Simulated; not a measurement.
Species: CH$_{3}$Si, charge 1, singlet. A triplet may lie lower; no result for it is given here. CH3Si+ (parent SMILES C=[SiH], singlet).
B3LYP-D3(BJ)/def2-TZVP minimum from the program:
```
C
H 1 1.0925
H 1 1.0925 2 112.93
Si 1 1.7324 2 120.40 3 152.26
H 4 1.4832 1 123.13 2 104.90
```
Charge +1, spin multiplicity 1.

Hartree-Fock and CCSD correlation energies in hartree. UHF or UKS for unpaired electrons; spin-orbit terms are left out. Correlated methods leave the cores frozen. No relativity. The T1 diagnostic of CH3Si+ (parent SMILES C=[SiH], singlet) reaches 0.035 in the sets run. The restricted determinant of CH3Si+ (parent SMILES C=[SiH], singlet) is unstable towards broken spin symmetry in at least one set run. The spin of CH3Si+ (parent SMILES C=[SiH], singlet) was assumed, and the state is the lowest solution found for it.

```csv
basis,X,E(HF),"E(corr, CCSD)"
cc-pV(T+d)Z,3,-328.17886,-0.28586
cc-pV(Q+d)Z,4,-328.18428,-0.29823
cc-pV(5+d)Z,5,-328.18540,withheld
```

Question: Fit E(corr) = E∞ + A/X³ to X = 3 and 4, predict X = 5, and compare with the run.

Answer: A = (-0.28586 - (-0.29823))/(1/27 - 1/64) = 0.5777; E∞ = -0.29823 - A/64 = -0.30726; at X = 5, E∞ + A/125 = -0.30264. The run gave -0.30213, 0.51 mEh above the prediction. The same form on X = 4 and 5 gives E∞ = -0.30622, 1.03 mEh above the first estimate.
